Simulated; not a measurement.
Db, 105 electrons, occupied as [Rn] 5f14 6d3 7s2.

Calculated with a radial shooting solver on a logarithmic mesh with Libxc functionals: scalar-relativistic Kohn-Sham, LDA (Slater exchange, VWN5 correlation), spin-polarised, spherical densities, finite nucleus; open shells are filled with parallel spins first (spin-orbit coupling, left out, can overturn this in heavy ions); Fermi nuclear charge, rms radius 5.96 fm (estimated from 0.836 A^(1/3) + 0.57 fm); hard spherical wall at 7 bohr.

Energy parts (hartree):
| part | energy |
|---|---|
| total | -39429.6332 |
| kinetic | 49606.1858 |
| electron-nucleus | -102804.4853 |
| Hartree | 14353.6835 |
| exchange-correlation | -585.0172 |

Orbitals (lengths in bohr, moments of r in powers of bohr; <r^-3> diverges for s and p1/2; r(max) is where P^2 peaks):
orbital	occ.	eigenvalue (hartree)	<r^-3>	<r^4>	r(max)
1s up	1	-5935.461	-	9.336e-08	0.006220
1s down	1	-5935.461	-	9.336e-08	0.006220
2s up	1	-1171.429	-	0.00001187	0.03883
2s down	1	-1171.428	-	0.00001187	0.03883
2p up	3	-918.6208	85290	0.00001276	0.03477
2p down	3	-918.6193	85290	0.00001276	0.03477
3s up	1	-307.8628	-	0.0004188	0.1112
3s down	1	-307.8622	-	0.0004188	0.1112
3p up	3	-239.6721	21820	0.0005661	0.1176
3p down	3	-239.6715	21820	0.0005661	0.1176
3d up	5	-192.2984	2102	0.0004480	0.09688
3d down	5	-192.2973	2102	0.0004480	0.09688
4s up	1	-84.35579	-	0.007967	0.2464
4s down	1	-84.35447	-	0.007967	0.2464
4p up	3	-62.21446	6143	0.01207	0.2704
4p down	3	-62.21317	6143	0.01207	0.2704
4d up	5	-44.17242	552.4	0.01472	0.2729
4d down	5	-44.17092	552.4	0.01472	0.2729
4f up	7	-26.51499	128.8	0.01415	0.2314
4f down	7	-26.51363	128.8	0.01415	0.2314
5s up	1	-20.21241	-	0.1225	0.4959
5s down	1	-20.20959	-	0.1225	0.4959
5p up	3	-12.97032	1666	0.2152	0.5602
5p down	3	-12.96775	1666	0.2151	0.5603
5d up	5	-6.62276	127.9	0.3980	0.6209
5d down	5	-6.61977	128.0	0.3970	0.6209
5f up	7	-0.83683	17.98	1.872	0.7225
5f down	7	-0.82652	18.13	1.796	0.7220
6s up	1	-3.06417	-	2.734	1.022
6s down	1	-3.04561	-	2.691	1.020
6p up	3	-1.34892	263.7	7.803	1.251
6p down	3	-1.31313	269.0	7.601	1.246
6d up	3	-0.11023	7.513	82.73	1.845
6d down	0	-0.06059	7.383	92.83	1.833
6f up	0	0.31155	0.2073	479.9	4.508
6f down	0	0.33341	0.1703	503.2	4.597
7s up	1	-0.23746	-	142.5	2.618
7s down	1	-0.19203	-	156.2	2.658
7p up	0	-0.00257	26.00	320.1	3.666
7p down	0	0.02633	23.20	340.4	3.773
7d up	0	0.27261	3.886	518.4	4.848
7d down	0	0.29349	4.118	522.7	4.900

The highest occupied level is 6d up at -3.000 eV. The pressure on the wall is 0.974 GPa. The density falls to 0.001 e/bohr^3 at r = 4.82 bohr. Summed over all electrons, <r^2> = 82.53 bohr^2, which gives a Langevin (diamagnetic) susceptibility term of -65.4 x 10^-6 cm^3/mol.

The run behind this took 0.38 s (wall time) on one thread (processor not recorded).
